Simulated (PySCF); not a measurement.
All values below come from PBE-D3(BJ)/def2-TZVP // B3LYP-D3(BJ)/def2-TZVP run with PySCF. Gas-phase values, no solvent. 

Reference species (SMILES): `C(C)=C=C=C` (neutral, multiplicity 1).

| Quantity | Value |
|---|---|
| LUMO | -2.18 eV |
| HOMO–LUMO gap | 3.55 eV |
| dipole moment | 0.80 D |

Changed species: `C1C=CC=1C`.

**Question.** Give the shifts of the LUMO, HOMO–LUMO gap and dipole moment.

**Answer.** the LUMO falls by 0.13 eV, to -2.31 eV; the HOMO–LUMO gap drops by 1.54 eV, to 2.01 eV; the dipole moment drops by 0.24 D, to 0.56 D.
